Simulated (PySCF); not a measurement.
Isomers of C4H7ClGe. Level of theory: PBE0-D3(BJ)/def2-SVP geometry optimisation, gas phase (PySCF). Energies are electronic, without zero-point or thermal terms, for one conformer each. No frequencies were run at this level. Point groups hold within 0.08 Å.

Task: Rank from lowest to highest electronic energy at this level (kJ/mol).
A. `[Cl:1][C@H:2]1[CH:3]=[CH:4][CH2:5][GeH2:6]1` with Cl1–C2–C3–C4 113°, C3–C4–C5–Ge6 6°, C4–C5–Ge6–C2 -8°, Cl1–C2–Ge6–C5 -111°
B. `[CH2:1]=[CH:2][GeH:3]([Cl:4])[CH:5]=[CH2:6]` with C1–C2–Ge3–Cl4 -115°, C2–Ge3–C5–C6 118°

Result: B (0.0), A (28.3).

| SMILES | E (Eh) | E rel (kJ/mol) | dipole (D) | point group | A, B, C (MHz) |
| --- | --- | --- | --- | --- | --- |
| C=[CH][GeH]([Cl])[CH]=C | -2692.71939 | 0.0 | 2.41 | C1 | 2557, 1554, 1086 |
| Cl[C@H]1C=C[CH2][GeH2]1 | -2692.70861 | 28.3 | 2.11 | C1 | 2802, 1577, 1127 |

Timing: of two timed runs behind this (PBE0-D3(BJ)/def2-SVP geometry optimisation; inputs of 13 atoms), the shorter needed 63 s of wall time and the longer 99 s, on one thread of Arm Neoverse V1 (where recorded). Some hosts were shared with other jobs, which can slow a run.
